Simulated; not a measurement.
All-electron atom: At3+ in [Hg] 6p1 6f1 (not the ground configuration). All-electron calculation, Dirac Kohn-Sham, PBE, spin-unpolarised, spherical densities, point nucleus; open shells are shared between the two j in proportion to 2j + 1. Program: a radial shooting solver on a logarithmic mesh with Libxc functionals.

Radial electron density D(r) = 4 pi r^2 rho(r):

| r (bohr) | D(r) (e/bohr) |
|---|---|
| 0.002602 | 52.29 |
| 0.003053 | 62.21 |
| 0.003612 | 73.60 |
| 0.004239 | 85.03 |
| 0.005014 | 97.04 |
| 0.005884 | 107.7 |
| 0.00696 | 117.2 |
| 0.008168 | 123.6 |
| 0.009662 | 126.7 |
| 0.01134 | 126.0 |
| 0.01341 | 122.0 |
| 0.01574 | 116.7 |
| 0.01862 | 112.4 |
| 0.02203 | 112.6 |
| 0.02585 | 119.1 |
| 0.03058 | 132.2 |
| 0.03588 | 147.1 |
| 0.04245 | 158.9 |
| 0.04981 | 160.5 |
| 0.05892 | 150.9 |
| 0.06915 | 136.9 |
| 0.0818 | 128.4 |
| 0.09599 | 133.3 |
| 0.1136 | 147.1 |
| 0.1333 | 153.2 |
| 0.1576 | 139.5 |
| 0.185 | 112.8 |
| 0.2188 | 91.61 |
| 0.2568 | 91.52 |
| 0.3038 | 102.8 |
| 0.3565 | 103.5 |
| 0.4217 | 84.72 |
| 0.4948 | 59.06 |
| 0.5854 | 39.64 |
| 0.6925 | 31.66 |
| 0.8126 | 28.46 |
| 0.9613 | 23.69 |
| 1.128 | 17.40 |
| 1.334 | 11.20 |
| 1.566 | 6.959 |
| 1.852 | 4.078 |
| 2.174 | 2.289 |
| 2.572 | 1.076 |
| 3.018 | 0.4327 |
| 3.57 | 0.1607 |
| 4.189 | 0.1346 |
| 4.955 | 0.2009 |
| 5.815 | 0.2372 |
| 6.879 | 0.1879 |
| 8.073 | 0.09791 |
| 9.55 | 0.03171 |
| 11.21 | 0.006662 |
| 13.26 | 0.0007161 |

D(r) has 5 maxima, at r = 0.0101, 0.0471, 0.131, 0.332, 5.82 bohr, and minima at 0.0202, 0.0838, 0.237, 3.96 bohr, inside which lie 2.04, 11.03, 30.16, 81.12 electrons.

The run behind this needed 0.23 s of wall time on one thread (processor not recorded).
